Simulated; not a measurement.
Program: an electronic-structure code. Geometries: PBE0-D4/def2-TZVP. ΔE: electronic, gas phase. CCSD(T)/CBS is the MP2 limit (def2-TZVPP, def2-QZVPP) plus CCSD(T) − MP2 in def2-TZVPP, frozen cores. DFT in def2-TZVPP. B3LYP here is the variant with VWN-RPA as its local correlation; programs differ in this. For Ga outer-core shells are correlated without core-valence functions, which leaves a few kJ/mol of doubt a bond. Scalar relativity is left out up to krypton. Each species was taken in one conformer, which may not be the lowest.

Consider the formal exchange of groups at the Al–Al bond: `[NH2][Al]([AlH2])[GaH2]` + propene → `C/C=[CH]/[AlH2]` + `[NH2][AlH][GaH2]`.

Task: Is it downhill or uphill in electronic energy at CCSD(T)/CBS, and by how much? (An estimate is asked.)

Result: The calculation gave: Downhill: ΔE = -6.9 kJ/mol.

Task: What do these levels give: LDA (SPW92), CAM-B3LYP-D4, PBE-QIDH, B3LYP, CCSD/def2-TZVPP, MP2/def2-QZVPP? (Best estimate.)

Result: The calculation gave: LDA (SPW92) -1.9, CAM-B3LYP-D4 -15.0, PBE-QIDH -7.4, B3LYP -9.3, CCSD/def2-TZVPP -6.6, MP2/def2-QZVPP -18.3 kJ/mol.

Largest T1 diagnostic among the species: 0.014.

From BLYP to BHLYP (50 % exact exchange), in def2-TZVPP and without D4, ΔE moves by −5.0 kJ/mol. Leaving LDA and LC-ωPBE aside and taking each functional with its dispersion term where it has one, the values, not all of them listed here, spread over 25.6 kJ/mol, from B97M-V to PBE-D4. LDA lies −5.1 kJ/mol from PBE without D4.

Wall times of runs on species here (8 to 11 atoms): PBE-D4/def2-TZVPP single point (4 runs), 1.1 to 3 s each; CAM-B3LYP-D4/def2-TZVPP single point (4 runs), 1.4 to 4.4 s each; MP2/def2-QZVPP single point (4 runs), 7.5 to 23 s each; PBE0-D4/def2-TZVP vibrational analysis (4 runs), 38 s to 2.5 min each. They ran on 2 to 4 threads of various AMD EPYC and Arm Neoverse processors (where recorded). Some hosts were shared, and the program was a development build.
